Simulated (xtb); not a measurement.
Al2Cl2F4, charge +1, quartet, geometry from GFN2-xTB of the parent state (such geometries of metal compounds can be far from the true shape) (a state made from the parent by changing its charge; the spin is typed, not shown lowest).

xtb was given this input:
```
$ xtb mol.xyz --gfn 0 --chrg 1 --uhf 3 --json

# file mol.xyz
8

Al     1.45964656    -0.00886966     0.00954025
Al    -1.45964656     0.00886966    -0.00954025
Cl     0.00973733     1.60173173    -0.00065421
F      2.23181311    -0.01297337     1.45524415
F      2.25063673    -0.01426459    -1.42594686
Cl    -0.00973733    -1.60173173     0.00065421
F     -2.25063673     0.01426459     1.42594686
F     -2.23181311     0.01297337    -1.45524415
```

Q: What does this run give for the partial charges in atom order, total energy?

A: 
| Quantity | Result |
|---|---|
| partial charges in atom order | Al1 0.46, Al2 0.46, Cl3 0.20, F4 -0.08, F5 -0.08, Cl6 0.20, F7 -0.08, F8 -0.08 |
| total energy | -24.8605 Eh |
